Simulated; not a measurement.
The same bond dissociation along the group B, Al, Ga, In.

Calculated with an electronic-structure code (gas phase, PBE0-D4/def2-TZVP geometries, no zero-point term in ΔE). CCSD(T)/CBS is the MP2 limit (def2-TZVPP, def2-QZVPP) plus CCSD(T) − MP2 in def2-TZVPP, frozen cores. This one scheme is used for every species. DFT in def2-TZVPP. Open shells (•) are unrestricted, without spin–orbit coupling. Elements past krypton have def2 core potentials. For Ga, In outer-core shells are correlated without core-valence functions, which leaves a few kJ/mol of doubt a bond. Scalar relativity is left out up to krypton. One conformer a species, not always the lowest.

```tsv
reaction	CCSD(T)/CBS(def2) (kJ/mol)
`CB(N)O` → `N[B]O`• + `[CH3]`•	458
`[CH3][Al]([NH2])[OH]` → `[NH2][Al][OH]`• + `[CH3]`•	368
`[CH3][Ga]([NH2])[OH]` → `[NH2][Ga][OH]`• + `[CH3]`•	363
`[CH3][In]([NH2])[OH]` → `[NH2][In][OH]`• + `[CH3]`•	?
```

Question: Fill in the missing values. (An estimate is asked.)

Answer: The calculation gave: `[CH3][In]([NH2])[OH]` → `[NH2][In][OH]`• + `[CH3]`•: +287.6 kJ/mol.

Largest T1 diagnostic: 0.021, for `[NH2][In][OH]`•.

Wall times of runs on species here (4 to 10 atoms): PBE0-D4/def2-TZVPP single point (9 runs), 0.35 to 3.3 s each; PBE0-D4/def2-TZVP vibrational analysis (9 runs), 3.1 s to 2.7 min each. They ran on 2 to 4 threads of Arm Neoverse V2 or Intel Xeon Platinum 8581C (where recorded). Some hosts were shared, so the times are rough. The program was a development build.
